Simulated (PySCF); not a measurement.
# Removing an electron from `[PH2][GeH2][CH]1CCC1`

Species: C4H11GeP.
Cartesian coordinates in Å at the PBE0-D3(BJ)/def2-SVP level; atoms count from 1:
```xyz
17
C4H11GeP angstrom
P      3.6061    0.3700    0.6566
Ge     1.4957   -0.4643    1.1824
C      0.2223   -0.3364   -0.2993
C     -1.2558   -0.6610    0.0430
C     -1.6568    0.7806   -0.3363
C     -0.1917    1.1024   -0.7017
H      3.6918   -0.3755   -0.5599
H      3.0763    1.5272    0.0050
H      1.6662   -1.9284    1.6428
H      0.9557    0.3635    2.3707
H      0.6210   -0.9296   -1.1364
H     -1.6991   -1.4445   -0.5894
H     -1.4539   -0.9329    1.0920
H     -2.0591    1.3748    0.4970
H     -2.3648    0.8548   -1.1744
H      0.2636    1.9121   -0.1087
H     -0.0232    1.3389   -1.7627
```

Level: CAM-B3LYP/def2-SVPD (PySCF). Frontier orbitals with their largest atomic shares (Löwdin; up to four atoms above 4 %):

```json
{"orbital": "HOMO−3", "ε (eV)": "-10.12", "main atoms": "C3 16 %, C6 14 %, C5 12 %, C4 12 %"}
{"orbital": "HOMO−2", "ε (eV)": "-10.10", "main atoms": "P1 35 %, Ge2 14 %, H7 8 %, H8 7 %"}
{"orbital": "HOMO−1", "ε (eV)": "-9.52", "main atoms": "Ge2 22 %, C3 18 %, P1 13 %, C6 10 %"}
{"orbital": "HOMO", "ε (eV)": "-8.34", "main atoms": "?"}
{"orbital": "LUMO", "ε (eV)": "0.97", "main atoms": "Ge2 34 %, P1 19 %, H9 8 %, H10 7 %"}
{"orbital": "LUMO+1", "ε (eV)": "1.24", "main atoms": "P1 27 %, Ge2 15 %, H8 10 %, H7 8 %"}
{"orbital": "LUMO+2", "ε (eV)": "1.53", "main atoms": "C5 13 %, Ge2 13 %, P1 10 %, C6 9 %"}
```

Problem. What vertical ionisation energy does ΔSCF give, and how far is −ε(HOMO) from it?

Solution. ΔSCF: 9.04 eV (872 kJ/mol; threshold wavelength 137 nm); ⟨S²⟩ of the doublet left behind is 0.767, against 0.75 for a pure doublet. −ε(HOMO) is 8.34 eV, 0.70 eV below it. In exact Kohn–Sham theory the two would be equal; CAM-B3LYP (range-separated hybrid) falls short of its own ΔSCF value by 8 %.

Problem. On which atoms does the HOMO lie?

Solution. P1 (three-coordinate phosphorus) 49 %, Ge2 (germanium bonded to C, P and 2 H) 14 %, C3 (sp3 carbon bound to germanium) 12 %, C4 (four-membered-ring carbon) 6 %. The HOMO−1 lies 1.18 eV lower.

Problem. What kinetic energy would electrons from this vertical process carry with He II light (40.814 eV)?

Solution. 40.81 − 9.04 = 31.77 eV.

Problem. How many of the 10 lowest singlet excitations (vertical TDDFT, same level) lie below the ionisation energy?

Solution. All 10; they run from 6.46 to 7.99 eV.

Problem. What total energies stand behind the ΔSCF value?

Solution. E(N) = -2576.92481 Eh and E(N − 1) = -2576.59261 Eh at the same geometry, 0.33220 Eh apart.

Problem. Shift the occupied levels rigidly so that −ε(HOMO) equals the ΔSCF value. What binding energies result?

Solution. The shift is +0.70 eV: HOMO 9.04, HOMO−1 10.22, HOMO−2 10.80, HOMO−3 10.82 eV. A rigid shift is only a rough guide to the deeper ionisations.

Geometry: PBE0-D3(BJ)/def2-SVP, one conformer, isolated molecule. The calculation is non-relativistic, for germanium too.

Cost: the TDDFT CAM-B3LYP/def2-SVPD run behind this (17 atoms in its input) took 2.8 min on one thread (processor not recorded).
